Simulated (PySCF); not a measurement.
# Electron correlation in Po (polonium, neutral)

[Xe] 4f14 5d10 6s2 6p3 6d1, high-spin 5D determinant (an excited configuration). Calculation: PySCF 2.14, in aug-cc-pVTZ-PP with ECP60MDF (6s5p4d2f, 55 functions); a scalar-relativistic core potential. Frozen: 5s2 5p6 5d10; 6 electrons correlated.

| level | correlation energy (mhartree) |
| --- | --- |
| CCSD | -69.82 |
| (T) | -1.89 |
| CCSD(T) | -71.71 |

Diagnostics: T1 = 0.0057, D1 = 0.0100, largest double amplitude 0.033.

Question: Is a single reference adequate?

Answer: Yes, within this model without spin-orbit coupling: T1 lies below 0.03 and no double amplitude reaches 0.07.

Spin-orbit coupling is strong in this species, so the high-spin LS determinant is a model state.
